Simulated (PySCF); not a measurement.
C₉H₈N₂S, SMILES c1ncc(-c2sccc2C)cn1. Atoms are numbered in the order given.

```xyz
20

C     -1.6712    -2.1477    -0.1757
C     -1.7340    -0.6518    -0.0354
C     -2.9691     0.0623     0.0894
C     -2.8094     1.4151     0.2418
S     -1.1441     1.8628     0.2373
C     -0.6403     0.1996     0.0278
C      0.7875    -0.1169    -0.0422
C      1.7479     0.5506     0.7430
N      3.0476     0.2742     0.6843
C      3.4173    -0.6920    -0.1596
N      2.6098    -1.3896    -0.9599
C      1.3118    -1.0961    -0.9069
H     -2.5173    -2.6191     0.3468
H     -1.7274    -2.4621    -1.2320
H     -0.7417    -2.5604     0.2421
H     -3.9441    -0.4278     0.0740
H     -3.5810     2.1750     0.3542
H      1.4341     1.3314     1.4465
H      4.4863    -0.9313    -0.2020
H      0.6531    -1.6417    -1.5898
```

The structure is a stationary point at B3LYP-D3(BJ)/def2-SVP. The structure was generated by enumeration, and PubChem lists no compound with its InChIKey, so it may never have been made. Other conformers were not sampled.

Two levels are set side by side: PBE/pcSseg-1 (PySCF) and HF/pcSseg-1 (PySCF). GIAO shifts against H2S (³³S), NH3 (¹⁵N), TMS (¹H), TMS (¹³C) at the same level; non-relativistic, no solvent, atoms listed together averaged. Differences are taken from unrounded values.

```
quantity                    HF
-----------------------  -----
δ(¹³C) of C1 (ppm)        17.4
δ(¹³C) of C2 (ppm)       143.1
δ(¹³C) of C3 (ppm)       139.1
δ(¹³C) of C4 (ppm)       143.3
δ(³³S) of S5 (ppm)       389.4
δ(¹³C) of C6 (ppm)       145.3
δ(¹³C) of C7 (ppm)       132.1
δ(¹³C) of C8, C12 (ppm)  171.4
δ(¹³C) of C10 (ppm)      171.0
δ(¹H) of H16 (ppm)        7.41
δ(¹H) of H17 (ppm)        7.77
δ(¹H) of H18, H20 (ppm)   9.43
δ(¹H) of H19 (ppm)        9.68
```

What does PBE give, and how far is it from HF? (An estimate is asked for; the answer gives what the named calculation found.)


```json
[
 {"quantity": "δ(¹³C) of C1 (ppm)", "PBE": "19.5", "PBE minus HF": "2.1"},
 {"quantity": "δ(¹³C) of C2 (ppm)", "PBE": "140.8", "PBE minus HF": "-2.3"},
 {"quantity": "δ(¹³C) of C3 (ppm)", "PBE": "137.5", "PBE minus HF": "-1.6"},
 {"quantity": "δ(¹³C) of C4 (ppm)", "PBE": "134.2", "PBE minus HF": "-9.1"},
 {"quantity": "δ(³³S) of S5 (ppm)", "PBE": "466.2", "PBE minus HF": "76.8"},
 {"quantity": "δ(¹³C) of C6 (ppm)", "PBE": "142.1", "PBE minus HF": "-3.3"},
 {"quantity": "δ(¹³C) of C7 (ppm)", "PBE": "135.1", "PBE minus HF": "2.9"},
 {"quantity": "δ(¹³C) of C8, C12 (ppm)", "PBE": "160.6", "PBE minus HF": "-10.9"},
 {"quantity": "δ(¹³C) of C10 (ppm)", "PBE": "163.5", "PBE minus HF": "-7.5"},
 {"quantity": "δ(¹H) of H16 (ppm)", "PBE": "7.31", "PBE minus HF": "-0.10"},
 {"quantity": "δ(¹H) of H17 (ppm)", "PBE": "7.42", "PBE minus HF": "-0.34"},
 {"quantity": "δ(¹H) of H18, H20 (ppm)", "PBE": "9.02", "PBE minus HF": "-0.41"},
 {"quantity": "δ(¹H) of H19 (ppm)", "PBE": "9.60", "PBE minus HF": "-0.08"}
]
```

Rough cost on one machine, each run with all the roots and properties that it gave: HF against PBE within a factor of 2.
